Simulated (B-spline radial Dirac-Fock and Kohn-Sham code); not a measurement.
X-ray scattering factor of As⁵⁺

System: arsenic as As⁵⁺, [Ar] 3d9 4p1 (not the ground configuration).

The run's input, task.json:

```json
{"items": [{
  "Z": 33,
  "q": 5,
  "cfg": [[1, 0, 2], [2, 0, 2], [2, 1, 6], [3, 0, 2], [3, 1, 6], [3, 2, 9], [4, 1, 1]],
  "A": 75,
  "rrms": 4.0968,
  "do": ["scatter"],
  "s": [0.0, 0.05, 0.1, 0.15, 0.2, 0.25, 0.3, 0.35, 0.4, 0.45, 0.5, 0.6, 0.7, 0.8, 0.9, 1.0, 1.1, 1.2, 1.4, 1.6, 1.8, 2.0, 2.5, 3.0, 3.5, 4.0, 5.0, 6.0],
  "pz": [0, 0.1, 0.2, 0.3, 0.4, 0.5, 0.6, 0.8, 1.0, 1.2, 1.4, 1.6, 1.8, 2.0, 2.5, 3.0, 4.0, 5.0, 7.0, 10.0, 15.0, 20.0, 30.0, 40.0, 60.0, 100.0],
  "hv_scatter": [1000, 5000, 8047.8, 10000, 20000, 30000, 100000, 200000]
}]}
```

Run with: `python xray_run.py task.json out`

The computed values come from a radial atomic solver: Dirac-Fock densities. f₀ is the Fourier transform of the spherical electron density, S the Waller-Hartree incoherent function, and s = sin θ/λ. The electron scattering factor follows from the Mott-Bethe formula f_e = 0.023934 Å⁻¹·(Z − f₀)/s².

| s (Å⁻¹) | f₀ | S | f_e (Å) |
| --- | --- | --- | --- |
| 0 | 28.000 | 0.000 | – |
| 0.05 | 27.787 | 0.262 | 49.910 |
| 0.1 | 27.176 | 0.958 | 13.939 |
| 0.15 | 26.243 | 1.893 | 7.188 |
| 0.2 | 25.083 | 2.913 | 4.737 |
| 0.25 | 23.784 | 3.956 | 3.529 |
| 0.3 | 22.413 | 5.014 | 2.816 |
| 0.35 | 21.015 | 6.086 | 2.342 |
| 0.4 | 19.622 | 7.154 | 2.001 |
| 0.45 | 18.257 | 8.199 | 1.742 |
| 0.5 | 16.940 | 9.208 | 1.538 |
| 0.6 | 14.512 | 11.087 | 1.229 |
| 0.7 | 12.435 | 12.773 | 1.004 |
| 0.8 | 10.744 | 14.268 | 0.832 |
| 0.9 | 9.420 | 15.580 | 0.697 |
| 1 | 8.407 | 16.723 | 0.589 |
| 1.1 | 7.642 | 17.714 | 0.502 |
| 1.2 | 7.061 | 18.574 | 0.431 |
| 1.4 | 6.239 | 19.981 | 0.327 |
| 1.6 | 5.642 | 21.088 | 0.256 |
| 1.8 | 5.121 | 21.995 | 0.206 |
| 2 | 4.624 | 22.759 | 0.170 |
| 2.5 | 3.477 | 24.208 | 0.113 |
| 3 | 2.586 | 25.160 | 0.081 |
| 3.5 | 1.990 | 25.781 | 0.061 |
| 4 | 1.622 | 26.206 | 0.047 |
| 5 | 1.251 | 26.764 | 0.030 |
| 6 | 1.061 | 27.141 | 0.021 |

f₀ starts at the number of electrons, 28, and has fallen to half at s ≈ 0.62 Å⁻¹. The sum of ⟨r²⟩ over the electrons is 11.72 bohr². For an ion f_e diverges as s goes to zero, because of the net charge.
